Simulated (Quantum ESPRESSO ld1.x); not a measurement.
This ld1.x (Quantum ESPRESSO 7.5) run is given with its output. Can the result be used, and if not, why?

```
 &input
    zed=59.0,
    iswitch=1,
    rel=1,
    dft='SLA-VWN',
    config='[Xe] 4f4 6s1',
    verbosity='high',
    prefix='ld1',
    max_out_wfc=37,
    file_charge='ld1.rho',
 /
```

```
     Program LD1 v.7.5 starts

     Message from routine scf:
     warning: convergence not achieved
     --------------------------- All-electron run ----------------------------

     scalar relativistic calculation

     atomic number is 59.00
     dft =SLA-VWN   lsd =0 sic =0 latt =0  beta=0.20 tr2=1.0E-14
     Exchange-correlation= SLA-VWN
                           (   1   2   0   0   0   0   0)
     mesh =2087 r(mesh) = 100.53064 a.u. xmin = -8.00 dx = 0.00800
     1 Ry =  13.60569312 eV, c = 137.03599908

     n l     nl                  e(Ry)          e(Ha)          e(eV)
     1 0     1S 1( 2.00)   -3070.423734709   -1535.211867355 -41775.2430920
     2 0     2S 1( 2.00)    -494.017470952    -247.008735476  -6721.4501072
     2 1     2P 1( 6.00)    -442.245354145    -221.122677073  -6017.0545736
     3 0     3S 1( 2.00)    -106.508411735     -53.254205867  -1449.1207651
     3 1     3P 1( 6.00)     -90.109740915     -45.054870457  -1226.0054823
     4 0     4S 1( 2.00)     -21.119456368     -10.559728184   -287.3448423
     4 1     4P 1( 6.00)     -15.761445632      -7.880722816   -214.4453924
     3 2     3D 1(10.00)     -67.031566654     -33.515783327   -912.0109255
     5 0     5S 1( 2.00)      -2.942119821      -1.471059910    -40.0295794
     5 1     5P 1( 6.00)      -1.669029347      -0.834514673    -22.7083011
     4 2     4D 1(10.00)      -8.099982117      -4.049991058   -110.2058710
     4 3     4F 1( 4.00)       0.000000000       0.000000000      0.0000000
     6 0     6S 1( 1.00)      -0.398070704      -0.199035352     -5.4160278

     final scf error:  4.5E+01 reached in 201 iterations

     Etot =  -18083.018710 Ry,   -9041.509355 Ha, -246032.003299 eV

     Ekin =   19890.302304 Ry,    9945.151152 Ha,  270621.349272 eV
     Encl =  -44340.297828 Ry,  -22170.148914 Ha, -603280.485229 eV
     Eh   =    6776.363690 Ry,    3388.181845 Ha,   92197.124862 eV
     Exc  =    -409.386876 Ry,    -204.693438 Ha,   -5569.992204 eV
```

Answer. No. The cycle did not converge: no bound state was found for the occupied 4f in the last potential (the eigenvalue is printed as zero or positive), so the printed total energy is not to be used.

Time and hardware: the run behind this lasted 2.5 s of wall time on one thread of Intel Xeon at 2.6 GHz. The host was shared with other jobs, which can slow a run.
